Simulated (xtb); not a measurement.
The aim was a calculation of F$_{3}$Y, charge -1, doublet, at a GFN2-xTB geometry (such geometries of metal compounds can be far from the true shape) (the multiplicity is a formal guess), atoms displaced at random by about 0.06 Å a coordinate with GFN2-xTB (xtb).

The xtb input:
```
$ xtb mol.xyz --gfn 2 --chrg -1 --uhf 1 --hess --json

# file mol.xyz
4

Y     -0.08099138     0.06637730     0.00508834
F     -1.56841562    -1.01786181     0.13182722
F      0.05295419     1.83309081    -0.76485849
F      1.71236559    -0.72679619     0.62796284
```

Output, abridged:

```
   ID    Z sym.   atoms
    1   39 Y      1
    2    9 F      2-4

           -------------------------------------------------
          |                Calculation Setup                |
           -------------------------------------------------

           -------------------------------------------------
          |                 G F N 2 - x T B                 |
           -------------------------------------------------

          ...................................................
          :                      SETUP                      :
          :.................................................:
          :  # basis functions                  22          :
          :  # atomic orbitals                  21          :
          :  # shells                            9          :
          :  # electrons                        25          :
          :  max. iterations                   250          :
          :  Hamiltonian                  GFN2-xTB          :
          :  restarted?                      false          :
          :  GBSA solvation                  false          :
          :  PC potential                    false          :
          :  electronic temp.          300.0000000     K    :
          :  accuracy                    1.0000000          :
          :  -> integral cutoff          0.2500000E+02      :
          :  -> integral neglect         0.1000000E-07      :
          :  -> SCF convergence          0.1000000E-05 Eh   :
          :  -> wf. convergence          0.1000000E-03 e    :
          :  Broyden damping             0.4000000          :
          :  net charge                         -1          :
          :  unpaired electrons                  1          :
          ...................................................

 iter      E             dE          RMSdq      gap      omega  full diag
   1      2.6165070  0.261651E+01  0.549E+01    0.05       0.0  T
   2    -14.7976789 -0.174142E+02  0.246E+01    0.11       1.0  T
   3    -15.1722185 -0.374540E+00  0.166E+01    0.06       1.0  T
   4    -15.3682345 -0.196016E+00  0.141E+01    0.02       1.0  T
   5    -15.5047794 -0.136545E+00  0.120E+01    0.08       1.0  T
   6    -15.8967143 -0.391935E+00  0.776E+00    0.25       1.0  T
   7    -15.7719681  0.124746E+00  0.115E+01    0.23       1.0  T
   8    -15.7202733  0.516949E-01  0.122E+01    0.22       1.0  T
   9    -15.6720801  0.481932E-01  0.126E+01    0.22       1.0  T
[...]
         :: total energy             -15.889354539719 Eh    ::
[...]
       2     99.73    -1.03149 ( 94.06%)    -0.85167 (  5.94%)    -1.02080
       3    143.10    -0.82349 ( 98.53%)    -0.74480 (  1.47%)    -0.82233
       4    258.97    -0.49753 ( 99.86%)    -0.56919 (  0.14%)    -0.49763
   ------------------------------------------------------------------------

   temp. (K)  partition function   enthalpy   heat capacity  entropy
                                   cal/mol     cal/K/mol   cal/K/mol   J/K/mol
 298.15  VIB   45.6                 2074.229      9.952     13.927
         ROT  0.121E+06              888.752      2.981     26.236
         INT  0.551E+07             2962.981     12.933     40.163
         TR   0.171E+28             1481.254      4.968     40.825
         TOT                        4444.2350    17.9010    80.9883   338.8549

       T/K    H(0)-H(T)+PV         H(T)/Eh          T*S/Eh         G(T)/Eh
   ------------------------------------------------------------------------
    298.15    0.708234E-02    0.102047E-01    0.384801E-01   -0.282754E-01
   ------------------------------------------------------------------------

         :::::::::::::::::::::::::::::::::::::::::::::::::::::
         ::                  THERMODYNAMIC                  ::
         :::::::::::::::::::::::::::::::::::::::::::::::::::::
         :: total free energy         -15.917629957629 Eh   ::
         ::.................................................::
         :: total energy              -15.889354539945 Eh   ::
         :: zero point energy           0.003122378371 Eh   ::
         :: G(RRHO) w/o ZPVE           -0.031397796055 Eh   ::
         :: G(RRHO) contrib.           -0.028275417684 Eh   ::
         :::::::::::::::::::::::::::::::::::::::::::::::::::::

           -------------------------------------------------
          | TOTAL ENERGY              -15.889354539945 Eh   |
          | TOTAL ENTHALPY            -15.879149822226 Eh   |
          | TOTAL FREE ENERGY         -15.917629957629 Eh   |
          | GRADIENT NORM               0.036062075638 Eh/α |
          | HOMO-LUMO GAP               0.280131961217 eV   |
           -------------------------------------------------
########################################################################
[WARNING] Runtime exception occurred
-1- hessian_numhess: Hessian on incompletely optimized geometry!
########################################################################

normal termination of xtb
```

Task: Find the mistake and give the fix.

Result: --hess was run on a geometry that wasn't optimised. The run ends without an error, but with the wrong result: -15.88935 Eh against -15.89332 Eh for the correct input (2.49 kcal/mol). Signs: gap 0.28 eV in place of 0.32 eV; gradient norm 0.036 Eh/bohr in place of 0.000 Eh/bohr. Mend: use --ohess.
```diff
-$ xtb mol.xyz --gfn 2 --chrg -1 --uhf 1 --hess --json
+$ xtb mol.xyz --gfn 2 --chrg -1 --uhf 1 --ohess --json
```
